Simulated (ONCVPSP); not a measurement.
## PBE ONCV dataset for Kr (Z = 36), scalar-relativistic all-electron reference.

- Element: Kr (Z = 36)
- Generator: ONCVPSP 4.0.1
- Type: optimised norm-conserving Vanderbilt (ONCV)
- Functional: PBE
- Relativity: scalar-relativistic
- Frozen core: [Ar] 3d10
- Valence charge: 8
- Reference configuration: 4s2 4p6
- Partial waves: 4s: rc 1.05 bohr, ncon 3, nbas 6, qcut 7.5 1/bohr, 1 projector; 4p: rc 1.35 bohr, ncon 3, nbas 6, qcut 6.6 1/bohr, 2 projectors, debl 2 Ha; d scattering state at 0.03 Ha: rc 1.25 bohr, ncon 3, nbas 6, qcut 6.7 1/bohr, 3 projectors, debl 1.5 Ha
- Local potential: polynomial inside 1.00 bohr (lpopt 5, dvloc0 0 Ha)
- Core correction: polynomial model core, fcfact 0.4

All-electron outer shells of the reference configuration (PBE, scalar-relativistic, ld1.x):

```tsv
shell	level (eV)	outermost node (bohr)	outermost maximum (bohr)
3p	-195.19	0.20	0.46
3d	-81.40	–	0.41
4s	-23.05	0.64	1.34
4p	-9.25	0.67	1.55
```

Question: Does this generation succeed?

Answer: No. ONCVPSP 4.0.1 stopped with "ERROR pspot: first pseudo wave function has node, program will stop": the optimised pseudo-wave of the first projector has a node, so the radial equation cannot be inverted for a potential. It happened in the s channel.

Run time: the ONCVPSP run behind this lasted 0.13 s of wall time on one thread (processor not recorded).
